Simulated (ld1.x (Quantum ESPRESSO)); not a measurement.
**Pseudopotential generation for terbium (Tb): ultrasoft, BP86, scalar-relativistic.**

ld1.x (Quantum ESPRESSO) 7.5 was run on this input:

```
&input
   title='Tb', zed=65., rel=1, dft='BP', iswitch=3,
   config='[Xe] 4f9 5d0 6s1.75 6p0.25',
   nld=4, rlderiv=4.55, eminld=-6.0, emaxld=5.0, deld=0.02
 /
 &inputp
   pseudotype=3, tm=.true., lloc=-1, rcloc=3.05,
   nlcc=.true., new_core_ps=.true., rcore=0.85,
   which_augfun='PSQ', rmatch_augfun=0.75,
   file_pseudopw='Tb.UPF', file_wfcaegen='ae.wfc', file_wfcncgen='nc.wfc', file_beta='beta', file_chi='chi', file_wfcusgen='us.wfc'
 /
8
5S  1  0   2.00   0.00  1.70  2.20  0.0
6S  2  0   1.75   0.00  1.70  2.20  0.0
5P  2  1   6.00   0.00  2.10  2.55  0.0
6P  3  1   0.25   0.00  2.10  2.55  0.0
5D  3  2   0.00   0.00  3.15  4.20  0.0
5D  3  2   0.00   4.55  3.15  4.20  0.0
4F  4  3   9.00   0.00  0.70  0.90  0.0
4F  4  3   0.00   0.80  0.70  0.90  0.0
 &test
   configts(1)='4f9 5s2 5p6 5d0 6s1.75 6p0.25'
 /
```

Command:

```bash
ld1.x < Tb.in > Tb.out
```

Output (shortened: banner, matrices, multipoles, cross overlaps and the repeated all-electron block are left out):

```
[... start of the log left out ...]
     s(5D/5D) =  1.000000  <r> =   3.3421  <r2> =   14.2318  r(max) =   2.1183
     s(6S/6S) =  1.000000  <r> =   4.1133  <r2> =   19.2589  r(max) =   3.4491
     s(6P/6P) =  1.000000  <r> =   5.7903  <r2> =   38.5358  r(max) =   4.8337

     ------------------------ End of All-electron run ------------------------

     --------------------- Generating US pseudopotential ---------------------

      Generating local potential from pseudized AE potential:
      Matching radius rcloc =   3.0500

      Local pseudo, rcloc= 3.082 Estimated cut-off energy=     2.54 Ry

      Computing core charge for nlcc:

       r > 0.85 : true rho core
      Core charge pseudized with two Bessel functions
      Integrated core pseudo-charge :  24.89
      Wfc-us  5S rcutus= 2.227  Estimated cut-off energy=    11.23 Ry
      Wfc-us  6S rcutus= 2.227  Estimated cut-off energy=    22.74 Ry
      Wfc-us  5P rcutus= 2.523  Estimated cut-off energy=    13.41 Ry
      Wfc-us  6P rcutus= 2.523  Estimated cut-off energy=    24.82 Ry
      Wfc-us  5D rcutus= 4.160  Estimated cut-off energy=     6.66 Ry
      Wfc-us  5D rcutus= 4.160  Estimated cut-off energy=     7.22 Ry
      Wfc-us  4F rcutus= 0.905  Estimated cut-off energy=   190.38 Ry
      Wfc-us  4F rcutus= 0.905  Estimated cut-off energy=   195.65 Ry

     Q pseudized with Bessel functions
     Expected ecutrho=    1103.6993 due to l1=  2   l2=  3

 %%%%%%%%%%%%%%%%%%%%%%%%%%%%%%%%%%%%%%%%%%%%%%%%%%%%%%%%%%%%%%%%%%%%%%%%%%%%%%
     Error in routine chargeps (1):
     negative rho
 %%%%%%%%%%%%%%%%%%%%%%%%%%%%%%%%%%%%%%%%%%%%%%%%%%%%%%%%%%%%%%%%%%%%%%%%%%%%%%

     stopping ...
```

The run stopped because the spherical valence density built from the smooth waves and the augmentation charge turned negative at some radius.

The run took about 0.18 s on one core of a shared server CPU.
